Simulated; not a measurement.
Reactions of `OCBF`.

Gas-phase electronic energies from the program, PBE0-D4/def2-TZVP geometries. CCSD(T)/CBS adds triple-zeta CCSD(T) − MP2 to the extrapolated MP2 energy (def2 sets, frozen cores). Small cases extrapolate CCSD(T) itself. Open shells (•) are unrestricted, without spin–orbit coupling. Spin–orbit coupling would lower the free atoms: a little for B, C, F, O. Bonds to Se are less sure, by a few kJ/mol each and by 10 to 20 or more in all where they break to atoms, as the def2 sets lack core-valence functions. Scalar relativity is left out up to krypton. One conformer a species, not always the lowest. Close contacts that the SMILES don't draw, and that count in the energies: B···O 1.69 Å in `OCBBCl`; O···B 1.68 Å in `BCO`.

Q: Order these by ΔE at CCSD(T)/CBS, lowest first. (Estimate.)
A. `OCBF` + `[NH2][AlH2]` → `OC[NH][AlH2]` + `BF`
B. `OCBF` + H₂Se → `FB[SeH]` + CH₃OH
C. `OCBF` → B• + C• + F• + 4 H• + O•
D. `OCBF` + `N=C=O` → `O=C=NBF` + CH₃OH
E. `OCBF` + H₂O → `OBCO` + H–F
F. `OCBF` + `BCl` → `OCBBCl` + H–F
G. `OCBF` + H₂ → `BCO` + H–F

A: D (-110.7 kJ/mol), B (-68.5 kJ/mol), E (-1.6 kJ/mol), A (+48.2 kJ/mol), G (+125.2 kJ/mol), F (+155.4 kJ/mol), C (+3110.6 kJ/mol).

Largest T1 diagnostic: 0.018, for `N=C=O`.

Extrapolated directly: `OCBF` → B• + C• + F• + 4 H• + O•; `OCBF` + `N=C=O` → `O=C=NBF` + CH₃OH.

Wall times of runs on species here (2 to 10 atoms): PBE0-D4/def2-TZVP relaxation (16 runs), 0.15 to 49 s each on 2 to 4 threads; PBE0-D4/def2-TZVP vibrational analysis (14 runs), 0.15 s to 2.1 min each on 2 threads. They ran on various AMD EPYC and Arm Neoverse processors (where recorded). Some hosts were shared, so the times are rough. The program was a development build.
